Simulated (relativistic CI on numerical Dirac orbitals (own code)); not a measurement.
**Inner-shell lines of Og¹⁰⁰⁺**

Computed by Dirac-Coulomb-Breit CI, separate exchange-only KLI orbitals for each configuration, QED by a radiative potential, unscaled Slater integrals (own radial code, finite nucleus).

Configurations in the expansion (outside the closed core 1s2 2s2 3s2 3p6): 2p⁶, 2p⁵3d, 2p⁵4s, 2p⁵4d. Levels of other configurations are missing.

The table holds the strongest lines. The upper levels have an inner-shell vacancy. Auger decay, open to those above the ionisation limit, is not computed, and radiative decays to configurations outside the model are missing too. Absolute energies can be off by a few tenths of a per cent, so close lines can change order. LS names give the leading component, which can be well under half, for lower levels too. Brackets number the levels in order of energy.

```csv
E (eV),Upper,Lower,A (s⁻¹),gA (s⁻¹)
23913.8,2p⁵3d ³P°1 [4],2p⁶ ¹S0 [1],1.51e+15,4.52e+15
24654.6,2p⁵3d ¹P°1 [9],2p⁶ ¹S0 [1],1.77e+16,5.30e+16
29719.0,2p⁵4s ¹P°1 [11],2p⁶ ¹S0 [1],5.27e+14,1.58e+15
31650.7,2p⁵4d ³P°1 [14],2p⁶ ¹S0 [1],4.67e+14,1.40e+15
31948.6,2p⁵4d ¹P°1 [19],2p⁶ ¹S0 [1],5.98e+15,1.79e+16
38701.1,2p⁵3d ³D°1 [21],2p⁶ ¹S0 [1],1.27e+16,3.82e+16
44486.8,2p⁵4s ³P°1 [24],2p⁶ ¹S0 [1],1.49e+14,4.48e+14
46435.2,2p⁵4d ³D°1 [27],2p⁶ ¹S0 [1],5.11e+15,1.53e+16
```

Timing: the calculation behind this took 0.15 s (wall time) on one thread (processor not recorded).
